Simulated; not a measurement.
Two structures of CH$_{16}$OSi$_{5}$, closed shell, reached by relaxing down either side of one saddle point (PBE0-D4/def2-TZVP). Energies are electronic, without zero-point energy. Program: an electronic-structure code. Basis: def2-TZVPP and def2-QZVPP. Cores are frozen in the correlated methods. Extrapolation: Hartree–Fock as exp(−7.88 √X), correlation as X^−2.97. First:

```xyz
23
angstrom
Si -0.0687 2.9827 -0.8741
O 0.3552 1.4396 -1.2692
C 1.4792 1.1632 -2.0759
H 1.4620 -1.1288 -0.0194
Si 0.1294 -1.2641 0.6362
Si -1.5969 -0.9338 -0.9139
Si -0.0442 -3.4270 1.5073
Si -0.0155 0.2569 2.4013
H -0.2563 3.7890 -2.1123
H -1.3336 2.8906 -0.1130
H 0.9905 3.6285 -0.0514
H 1.4555 1.7410 -3.0068
H 1.4672 0.1016 -2.3268
H 2.4112 1.3857 -1.5452
H -2.3195 0.3424 -0.6795
H -2.5847 -2.0412 -0.7662
H -1.0788 -0.9733 -2.3066
H -0.0023 -4.4418 0.4186
H 1.0589 -3.7173 2.4639
H -1.3396 -3.5676 2.2269
H 0.9735 -0.0723 3.4642
H -1.3788 0.1952 2.9952
H 0.2363 1.6509 1.9468
```

Second:

Si1  (-0.025, 2.133, -0.001)
O2  (0.984, -0.082, -1.871)
C3  (2.253, 0.009, -2.485)
H4  (0.384, -0.568, -2.442)
Si5  (-0.639, 0.047, 0.866)
Si6  (-2.321, -0.857, -0.473)
Si7  (1.159, -1.450, 0.886)
Si8  (-1.482, 0.301, 3.028)
H9  (-0.652, 2.378, -1.326)
H10  (-0.492, 3.207, 0.923)
H11  (1.452, 2.250, -0.118)
H12  (2.890, 0.584, -1.813)
H13  (2.204, 0.529, -3.447)
H14  (2.706, -0.978, -2.631)
H15  (-3.498, 0.051, -0.556)
H16  (-2.778, -2.174, 0.050)
H17  (-1.820, -1.074, -1.862)
H18  (0.996, -2.510, -0.146)
H19  (2.450, -0.745, 0.666)
H20  (1.234, -2.129, 2.212)
H21  (-0.438, 0.866, 3.927)
H22  (-1.916, -1.011, 3.582)
H23  (-2.651, 1.223, 3.031)
(Å)

Q: Which bonds change from the first to the second?

A: Si₄H₁₀ ([SiH3][SiH]([SiH3])[SiH3]) + CH₆OSi ([CH3][O][SiH3]) → Si₅H₁₂ ([SiH3][Si]([SiH3])([SiH3])[SiH3]) + CH₄O ([CH3][OH]); bonds formed: Si1–Si5, O2–H4; bonds broken: Si1–O2, H4–Si5.

Q: Give the saddle point's structure and its height above each. (To be estimated.)

A: By the calculation: 209.5 kJ/mol above the first and 146.4 kJ/mol above the second (CCSD(T) at an estimated basis limit (MP2 extrapolated from triple and quadruple zeta, plus CCSD(T) − MP2 in triple zeta)).
```
23
angstrom
Si 0.2642 2.0346 -0.5628
O 0.9813 0.8242 -1.7342
C 2.2731 0.9334 -2.3737
H 0.7592 -0.0177 -1.1923
Si -0.5245 -0.4945 0.4909
Si -2.6653 -1.0912 -0.2175
Si 0.6092 -2.5046 0.8674
Si -0.7681 0.4218 2.6203
H 0.7549 3.1349 -1.4569
H -1.1973 2.2588 -0.4794
H 1.0264 2.2007 0.6956
H 2.3786 1.9625 -2.7075
H 2.2848 0.2558 -3.2246
H 3.0598 0.6808 -1.6627
H -3.4794 0.1296 -0.4889
H -3.4117 -1.9148 0.7758
H -2.6013 -1.8697 -1.4886
H 0.7823 -3.2594 -0.4096
H 1.9793 -2.2351 1.3954
H -0.0682 -3.4185 1.8317
H 0.5613 0.5494 3.2843
H -1.6536 -0.3767 3.5135
H -1.3450 1.7958 2.5237
```

No T1 diagnostic of these runs exceeds 0.014.

Labels in which every atom is bracketed show which atoms are joined, not bond orders.

For scale, one of the runs: CCSD(T)/def2-TZVPP, 496 basis functions, launched by `dft run in.yaml --threads 4 --pin off --events-out ev --progress --plain --max-ram 46080MiB --backend cuda --devices 0, --max-vram 37GiB`. Hardware: 4 CPU threads of an AMD EPYC 7R13 and a share of one NVIDIA H100, shared host. Wall time 35 s; peak host memory 1.3 GiB.
